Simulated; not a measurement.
Ligand exchange: SiH3(CH3) + CH5AlO3 → SiH3(OH) + C2H7AlO2

Species: SiH3(CH3) (methylsilane), singlet; CH5AlO3 `C[O][Al]([OH])[OH]`, singlet; SiH3(OH) (silanol), singlet; C2H7AlO2 `C[O][Al]([CH3])[OH]`, singlet. The partners trade CH3 for OH: Si–CH3 and Al–OH bonds give way to Si–OH and Al–CH3.

Shapes, held fixed at every level: PBE0-D4/def2-TZVP. Flexible molecules stand in one conformer, not always the lowest. Programs: an electronic-structure code. The zero-point and thermal change to 298 K, harmonic and unscaled (PBE0-D4/def2-TZVP), is -0.8 kJ/mol.

(1) Estimate ΔH(298 K) of this reaction.

Results:

(1) The highest level, CCSD(T)/CBS estimate, gives ΔH(298 K) = +44.1 kJ/mol; the levels span +41.6 to +52.3. The column of differences is taken from that level and isn't an error. No measured value is set beside it here. The CBS estimate extrapolates MP2 from def2-TZVPP and def2-QZVPP and adds CCSD(T) − MP2 in the triple-zeta set, cores frozen. Core time is wall time times threads, on shared x86 and Arm servers, and rough.

```json
{"level": "B3LYP-D4/def2-TZVPP", "kind": "global hybrid", "ΔH(298 K) (kJ/mol)": "+43.3", "less CCSD(T)/CBS estimate": "-0.8", "core time (sum over the molecules)": "37 s"}
{"level": "wB97M-V/def2-TZVPP", "kind": "range-separated hybrid", "ΔH(298 K) (kJ/mol)": "+41.6", "less CCSD(T)/CBS estimate": "-2.5", "core time (sum over the molecules)": "91 s"}
{"level": "wB97X-V/def2-TZVPP", "kind": "range-separated hybrid", "ΔH(298 K) (kJ/mol)": "+43.0", "less CCSD(T)/CBS estimate": "-1.1", "core time (sum over the molecules)": "65 s"}
{"level": "B2PLYP/def2-TZVPP", "kind": "double hybrid", "ΔH(298 K) (kJ/mol)": "+43.9", "less CCSD(T)/CBS estimate": "-0.2", "core time (sum over the molecules)": "45 s"}
{"level": "CCSD(T)/def2-SVP", "kind": "coupled cluster or CI", "ΔH(298 K) (kJ/mol)": "+52.3", "less CCSD(T)/CBS estimate": "+8.2", "core time (sum over the molecules)": "36 s"}
{"level": "CCSD(T)/def2-TZVPP", "kind": "coupled cluster or CI", "ΔH(298 K) (kJ/mol)": "+45.0", "less CCSD(T)/CBS estimate": "+0.9", "core time (sum over the molecules)": "17 min"}
{"level": "CCSD(T)/CBS estimate", "kind": "coupled cluster or CI", "ΔH(298 K) (kJ/mol)": "+44.1", "less CCSD(T)/CBS estimate": "0.0", "core time (sum over the molecules)": "20 min"}
```

Time and hardware: 28 of the runs behind this (inputs of 6 to 12 atoms) took 0.35 s to 2.4 min of wall time each (median 4.1 s), on 2 to 4 threads of Arm Neoverse V1 or Arm Neoverse V2 (where recorded). Among them: CCSD(T)/def2-SVP single point (4 runs), 0.35 to 4.5 s each; B3LYP-D4/def2-TZVPP single point (4 runs), 0.9 to 4 s each; wB97X-V/def2-TZVPP single point (4 runs), 2.1 to 7 s each; wB97M-V/def2-TZVPP single point (4 runs), 2.7 to 10 s each; CCSD(T)/def2-TZVPP single point (4 runs), 3.9 s to 2.4 min each; PBE0-D4/def2-TZVP vibrational analysis (4 runs), 18 s to 2.2 min each. Each time covers all that its run computed. Some hosts were shared with other jobs. The program was a development build.
